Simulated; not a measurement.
Consider the ligand exchange at the Si–C bond: `C[SiH2][CH2][SbH2]` + `S[SiH2]Cl` → `C[SiH2]S[SiH2]Cl` + `[CH3][SbH2]`.

Calculated with an electronic-structure code (gas phase, PBE0-D4/def2-TZVP geometries, no zero-point term in ΔE). CCSD(T)/CBS is the MP2 limit (def2-TZVPP, def2-QZVPP) plus CCSD(T) − MP2 in def2-TZVPP, frozen cores. DFT in def2-TZVPP. B3LYP here is the variant with VWN-RPA as its local correlation; programs differ in this. Elements past krypton have def2 core potentials. For Sb outer-core shells are correlated without core-valence functions, which leaves a few kJ/mol of doubt a bond. Each species was taken in one conformer, which may not be the lowest.

| level | ΔE (kJ/mol) |
| --- | --- |
| r2SCAN-D4 | -67.9 |
| B3LYP-D4 | -65.3 |
| HF/def2-SVP | -68.0 |
| MP2/def2-SVP | -62.0 |

What does CCSD(T)/CBS give? (Estimate.)

Computed: -63.0 kJ/mol. The listed levels differ from it by -4.9, -2.3, -5.0, 1.0 kJ/mol.

Largest T1 diagnostic among the species: 0.013.

Leaving LDA and LC-ωPBE aside and taking each functional with its dispersion term where it has one, the values, not all of them listed here, spread over 4.7 kJ/mol, from r2SCAN0-D4 to CAM-B3LYP-D4. LDA lies +5.5 kJ/mol from PBE without D4. In def2-TZVPP, CCSD(T) changes the Hartree–Fock value by +8.1 kJ/mol (the triples alone add −0.1 kJ/mol) and MP2 changes it by +4.7 kJ/mol.

CCSD(T)/CBS has its own doubt, a few kJ/mol and more with outer-core shells, so smaller differences from it don't rank the levels.

Wall-clock times of runs on species here (6 to 13 atoms): CAM-B3LYP-D4/def2-TZVPP single point (4 runs), 2.1 to 7 s each; CCSD(T)/def2-SVP single point (4 runs), 0.85 to 7.5 s each; MP2/def2-QZVPP single point (4 runs), 8 to 37 s each; PBE0-D4/def2-TZVP vibrational analysis (4 runs), 37 s to 4.3 min each. They ran on 2 to 4 threads of Arm Neoverse V1 or Intel Xeon Platinum 8488C (where recorded). Some hosts were shared, and the program was a development build.
